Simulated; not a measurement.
Reaction (ligand exchange at the Al–C bond): `[CH3][AlH][CH2]S` + `O[SiH3]` → `[CH3][AlH][O][SiH3]` + CH₃SH

Gas-phase electronic energies from the program, PBE0-D4/def2-TZVP geometries. CBS: MP2 limit from def2 TZ/QZ plus the TZ coupled-cluster correction, frozen cores. This one scheme is used for every species. DFT in def2-TZVPP. B3LYP here is the variant with VWN-RPA as its local correlation; programs differ in this. HSE06 is defined as in plane-wave codes. Each species was taken in one conformer, which may not be the lowest. Close contacts that the SMILES don't draw, and that count in the energies: S···Al 2.50 Å in `[CH3][AlH][CH2]S`.

```json
{"level": "PBE-D4", "ΔE (kcal/mol)": "-31.1", "difference from CCSD(T)/CBS": "4.4"}
{"level": "PBE0-D4", "ΔE (kcal/mol)": "-32.8", "difference from CCSD(T)/CBS": "2.7"}
{"level": "B3LYP-D4", "ΔE (kcal/mol)": "-37.0", "difference from CCSD(T)/CBS": "-1.5"}
{"level": "r2SCANh-D4", "ΔE (kcal/mol)": "-34.3", "difference from CCSD(T)/CBS": "1.2"}
{"level": "HSE06-D4", "ΔE (kcal/mol)": "-32.7", "difference from CCSD(T)/CBS": "2.8"}
{"level": "ωB97M-V", "ΔE (kcal/mol)": "-34.9", "difference from CCSD(T)/CBS": "0.6"}
{"level": "revPBE", "ΔE (kcal/mol)": "-32.5", "difference from CCSD(T)/CBS": "3.0"}
{"level": "r2SCAN", "ΔE (kcal/mol)": "-34.1", "difference from CCSD(T)/CBS": "1.4"}
{"level": "r2SCANh", "ΔE (kcal/mol)": "-34.4", "difference from CCSD(T)/CBS": "1.1"}
{"level": "r2SCAN0", "ΔE (kcal/mol)": "-35.0", "difference from CCSD(T)/CBS": "0.5"}
{"level": "RPA@PBE/def2-TZVPP", "ΔE (kcal/mol)": "-35.4", "difference from CCSD(T)/CBS": "0.1"}
{"level": "MP2/def2-SVP", "ΔE (kcal/mol)": "-38.2", "difference from CCSD(T)/CBS": "-2.7"}
{"level": "CCSD(T)/def2-SVP", "ΔE (kcal/mol)": "-37.8", "difference from CCSD(T)/CBS": "-2.3"}
{"level": "CCSD/def2-TZVPP", "ΔE (kcal/mol)": "-37.2", "difference from CCSD(T)/CBS": "-1.7"}
{"level": "HF/def2-QZVPP", "ΔE (kcal/mol)": "-44.3", "difference from CCSD(T)/CBS": "-8.8"}
{"level": "MP2/def2-QZVPP", "ΔE (kcal/mol)": "-35.7", "difference from CCSD(T)/CBS": "-0.2"}
{"level": "CCSD(T)/CBS", "ΔE (kcal/mol)": "-35.5", "difference from CCSD(T)/CBS": "0"}
```

Largest T1 diagnostic among the species: 0.011.

At CCSD(T), def2-SVP lies −2.3 kcal/mol from the extrapolated value and def2-TZVPP −0.2 kcal/mol. The D4 term adds +1.0 kcal/mol with B3LYP and +0.5 kcal/mol with PBE0; it sums over pairs of atoms, weighted by their polarisabilities, and B3LYP, whose exchange is more repulsive, gets the larger term.

CCSD(T)/CBS has its own doubt, a few kJ/mol and more with outer-core shells, so smaller differences from it don't rank the levels.

Wall-clock times of runs on species here (6 to 11 atoms): CCSD(T)/def2-SVP single point (4 runs), 0.2 to 6 s each on 2 to 4 threads; PBE0-D4/def2-TZVPP single point (4 runs), 0.35 to 6 s each on 2 to 4 threads; HSE06-D4/def2-TZVPP single point, 6.5 s on 2 threads; wB97M-V/def2-TZVPP single point (4 runs), 1.1 to 20 s each on 2 to 4 threads; MP2/def2-QZVPP single point (3 runs), 4.3 to 34 s each on 2 threads; PBE0-D4/def2-TZVP vibrational analysis (4 runs), 7.5 s to 3.6 min each on 2 to 4 threads. They ran on Arm Neoverse V1 or Intel Xeon 6975P-C (where recorded). Some hosts were shared, so the times are rough. The program was a development build.
